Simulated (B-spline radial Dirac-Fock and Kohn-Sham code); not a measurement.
## Core and valence levels of Cf⁺

System: Cf⁺ in the configuration [Rn] 5f9 7s2 (an excited configuration); nuclear rms radius 5.8435 fm (A = 251).

Method: ΔSCF Dirac-Fock with Breit, self-energy and vacuum polarisation, finite nucleus, configuration average. Computed with a radial B-spline solver. No correlation. Energies are counted from the vacuum level.

All terms are in eV, carry their sign (relaxation lowers the binding energy) and add up to the binding energy; ⟨r⟩ is the mean radius of the orbital in the initial state.

```tsv
subshell	−ε (Koopmans)	relaxation	Breit	self-energy	vacuum polarisation	binding energy	⟨r⟩ (bohr)
K (1s)	135988.6	-112.74	-599.98	-443.72	122.09	134954.2	0.012
L1 (2s)	26239.7	-68.25	-77.03	-75.89	20.37	26038.9	0.051
L2 (2p1/2)	25335.5	-74.58	-127.68	-9.18	3.02	25127.0	0.041
L3 (2p3/2)	20064.2	-67.12	-64.48	-7.07	-0.58	19924.9	0.052
M1 (3s)	6856.7	-39.95	-15.66	-17.84	4.82	6788.1	0.133
M2 (3p1/2)	6443.8	-41.74	-26.32	-2.63	0.79	6373.9	0.125
M3 (3p3/2)	5197.8	-37.61	-12.40	-1.92	-0.19	5145.7	0.145
M4 (3d3/2)	4557.7	-41.59	-11.34	1.07	-0.21	4505.7	0.125
M5 (3d5/2)	4316.4	-40.28	-7.51	0.48	-0.19	4268.8	0.130
N1 (4s)	1867.9	-20.11	-3.73	-4.85	1.32	1840.6	0.289
N2 (4p1/2)	1676.8	-20.37	-6.40	-0.62	0.21	1649.6	0.286
N3 (4p3/2)	1337.7	-18.18	-2.56	-0.44	-0.07	1316.5	0.323
N4 (4d3/2)	1035.9	-18.61	-1.99	0.34	-0.07	1015.6	0.317
N5 (4d5/2)	974.7	-17.99	-1.05	0.19	-0.07	955.8	0.328
N6 (4f5/2)	576.8	-19.16	-0.14	0.31	-0.05	557.7	0.313
N7 (4f7/2)	560.2	-18.81	0.28	0.25	-0.05	541.9	0.318
O1 (5s)	452.2	-9.18	-0.87	-1.25	0.34	441.2	0.594
O2 (5p1/2)	372.1	-8.86	-1.46	-0.11	0.04	361.7	0.614
O3 (5p3/2)	286.7	-7.57	-0.47	-0.07	-0.03	278.5	0.690
O4 (5d3/2)	166.8	-6.69	-0.26	0.11	-0.02	159.9	0.761
O5 (5d5/2)	153.7	-6.31	-0.06	0.08	-0.02	147.3	0.788
O6,7 (5f)	23.88	-3.78	0.12	0.06	-0.01	20.27	1.133
P1 (6s)	79.74	-2.34	-0.16	-0.24	0.07	77.07	1.309
P2 (6p1/2)	53.20	-2.10	-0.23	0.00	0.00	50.87	1.442
P3 (6p3/2)	38.12	-1.47	-0.05	0.01	-0.01	36.60	1.693
Q1 (7s)	12.44	-0.16	-0.01	-0.02	0.01	12.24	3.549
```

For the deepest level, K (1s), the Breit terms make up -0.445 % of the binding energy, QED -0.238 % and orbital relaxation -0.084 %.
